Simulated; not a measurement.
CH$_{2}$N, charge +1, singlet, at a GFN2-xTB geometry; WB97X/STO-3G.

Starting point, a job that works:

Input for the program:
Input:
```yaml
crystal:
  periodic: [false, false, false]
  atoms:
    - {symbol: C, position_ang: [-0.00000000, -0.00000000, -0.60033760]}
    - {symbol: N, position_ang: [0.00000000, 0.00000000, 0.53266898]}
    - {symbol: H, position_ang: [-0.00000000, -0.00000000, -1.67489223]}
    - {symbol: H, position_ang: [0.00000000, 0.00000000, 1.54823496]}
basis:
  gaussian:
    orbitals: STO-3G
hamiltonian:
  xc: {name: wB97X}
total_charge: 1
```

It converges to -92.49704 Eh.

Edit:
```diff
   xc: {name: wB97X}
-total_charge: 1
+total_charge: 2
```

Q: Predict the outcome of the edited job.

A: The charge was typed as 2. The run ends without an error, but with the wrong result: -91.60910 Eh against -92.49704 Eh for the correct input (557.2 kcal/mol). Signs: <S^2> 0.75 in place of 0.00.

Edit:
```diff
 total_charge: 1
+accuracy: tight
```

Q: Predict the outcome of the edited job.

A: accuracy has a value that isn't offered. The program stops before any SCF cycle: `Error: YAML parse error: error: line 14 column 1: unknown variant 'tight', expected one of low, medium, high`.

Edit:
```diff
 total_charge: 1
+scf:
+  occupations: {method: fixed}
```

Q: What happens when this is run?

A: A plane-wave key was typed in a Gaussian-basis run. The program stops before any SCF cycle: `Error: invalid value for 'basis.gaussian': such a run doesn't read scf.occupations; remove what it names`.
